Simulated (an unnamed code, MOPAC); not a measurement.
Species: H$_{3}$O, net charge 0, doublet state. SMILES: O.[H]
Geometry: optimised at B3LYP-D3(BJ)/def2-TZVP (unnamed code).

Wanted: vertical electron affinity to the singlet, in eV. Set-up: each state is the SCF solution reached for its charge and spin; frozen cores in correlated levels; spin-orbit terms left out; no dispersion term unless named; non-relativistic; open shells spin-unrestricted. CBS marks a two-point X^-3 extrapolation of the correlation energy; Hartree-Fock from the larger set. Ab initio and DFT rows: single points at B3LYP-D3(BJ) geometries (unnamed code). Semi-empirical rows: differences of heats of formation at the shared geometry for vertical values. Anions need diffuse functions, which STO-3G, LANL2DZ, def2-SVP, cc-pVDZ and Pople sets without + lack.

```tsv
species	coefficient	E at B3LYP/STO-3G (unnamed code), Eh	E at PBE/def2-TZVPD (unnamed code), Eh	heat of formation at PM6 (MOPAC), kcal/mol
charge -1, singlet	-1	-75.56788	-76.92108	53.76
charge 0, doublet	+1	-75.78195	-76.88115	-2.34
```

Coupled cluster (unnamed code) is a level with limits of its own, used here on species with T1 under 0.025 (0.045 for open shells) and stable references: CCSD(T)/CBS(aug-cc-pVTZ,aug-cc-pVQZ). Value to compare with, CCSD(T)/CBS(aug-cc-pVTZ,aug-cc-pVQZ) (unnamed code): 1.32 eV. 1 Eh = 27.2114 eV and 1 eV = 23.0605 kcal/mol.

Work the quantity out at each level, and compare with CCSD(T)/CBS(aug-cc-pVTZ,aug-cc-pVQZ) (unnamed code).


- B3LYP/STO-3G: the sum of coefficient times E is -0.21407 Eh, or -5.825 eV. Result: -5.83 eV. Its difference against CCSD(T)/CBS(aug-cc-pVTZ,aug-cc-pVQZ) (unnamed code) is -7.15 eV.
- PBE/def2-TZVPD: the sum of coefficient times E is 0.03993 Eh, or 1.087 eV. Result: 1.09 eV. Its difference against CCSD(T)/CBS(aug-cc-pVTZ,aug-cc-pVQZ) (unnamed code) is -0.23 eV.
- PM6: the sum of coefficient times heat of formation is -56.10 kcal/mol, or -2.43 eV. Its difference against CCSD(T)/CBS(aug-cc-pVTZ,aug-cc-pVQZ) (unnamed code) is -3.75 eV.
